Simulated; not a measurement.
Reaction (redistribution): `FCB1N[SiH2]1` + `OC(F)(F)[SiH3]` → `FB1N[SiH2]1` + `OC(F)([SiH3])CF`

Program: an electronic-structure code. Geometries: PBE0-D4/def2-TZVP. ΔE: electronic, gas phase. CCSD(T)/CBS is the MP2 limit (def2-TZVPP, def2-QZVPP) plus CCSD(T) − MP2 in def2-TZVPP, frozen cores. Functionals use def2-TZVPP. B3LYP here is the variant with VWN-RPA as its local correlation; programs differ in this. One conformer a species, not always the lowest.

`FCB1N[SiH2]1`:

Z-matrix (Å, degrees):
```
C
B 1 1.561
F 1 1.387 2 113.5
H 1 1.098 2 110.3 3 121.1
H 1 1.098 2 110.3 3 -121.1
Si 2 1.925 1 162.5 3 -0.1
N 2 1.383 1 136.0 3 179.9
H 6 1.485 2 125.0 1 -88.6
H 6 1.485 2 125.0 1 88.7
H 7 1.009 2 138.1 1 -0.0
```

`OC(F)(F)[SiH3]`:

```xyz
9

O    -1.424    0.665    0.448
C    -0.478    0.264   -0.429
F    -0.069    1.326   -1.194
F    -1.018   -0.613   -1.332
Si    1.022   -0.535    0.481
H    -2.159    1.060   -0.042
H     1.998   -0.937   -0.558
H     0.529   -1.711    1.233
H     1.600    0.480    1.392
```

`FB1N[SiH2]1`:

Cartesian coordinates in Å:
```
F -0.847 -0.102 -2.289
B -0.360 -0.022 -1.067
N -0.686 -0.547 0.167
Si 0.746 0.454 0.429
H -1.372 -1.153 0.592
H 1.968 -0.270 0.865
H 0.552 1.640 1.304
```

`OC(F)([SiH3])CF`:

```xyz
12

O    -1.348    0.082   -0.965
C    -0.411    0.271    0.022
F    -0.944    1.115    1.009
Si   -0.076   -1.424    0.865
C     0.830    0.953   -0.513
F     0.454    2.027   -1.302
H    -1.384    0.885   -1.503
H     0.477   -2.366   -0.140
H    -1.361   -1.918    1.408
H     0.913   -1.216    1.952
H     1.402    0.263   -1.139
H     1.449    1.326    0.305
```

```
             level  ΔE (kcal/mol)  difference from CCSD(T)/CBS
            PBE-D4          -28.7                          2.9
         r2SCAN-D4          -29.9                          1.7
          B3LYP-D4          -30.1                          1.5
           ωB97X-V          -29.7                          1.9
            B2PLYP          -30.6                          1.0
               PBE          -28.3                          3.3
            r2SCAN          -29.8                          1.8
              PBE0          -29.0                          2.6
     HF/def2-TZVPP          -30.0                          1.6
SCS-MP2/def2-TZVPP          -31.9                         -0.3
CCSD(T)/def2-TZVPP          -31.2                          0.4
     HF/def2-QZVPP          -30.2                          1.4
    MP2/def2-QZVPP          -32.7                         -1.1
SCS-MP2/def2-QZVPP          -32.2                         -0.6
     MP2/CBS(def2)          -32.8                         -1.2
    CCSD/CBS(def2)          -31.6                          0.0
       CCSD(T)/CBS          -31.6                            0
```

Largest T1 diagnostic among the species: 0.014.

In def2-TZVPP, CCSD(T) changes the Hartree–Fock value by −1.2 kcal/mol (the triples alone add −0.0 kcal/mol) and MP2 changes it by −2.3 kcal/mol.

CCSD(T)/CBS has its own doubt, a few kJ/mol and more with outer-core shells, so smaller differences from it don't rank the levels.

Wall-clock times of runs on species here (7 to 12 atoms): PBE-D4/def2-TZVPP single point (4 runs), 2.2 to 2.9 s each; B3LYP-D4/def2-TZVPP single point (4 runs), 3.1 to 5.5 s each; r2SCAN-D4/def2-TZVPP single point (4 runs), 4 to 6 s each; MP2/def2-QZVPP single point (4 runs), 13 to 29 s each; PBE0-D4/def2-TZVP relaxation (4 runs), 21 to 32 s each; CCSD(T)/def2-TZVPP single point (4 runs), 38 s to 6.1 min each. They ran on 2 to 4 threads of Arm Neoverse V1 or Arm Neoverse V2. The hosts were shared with other jobs. The program was a development build.
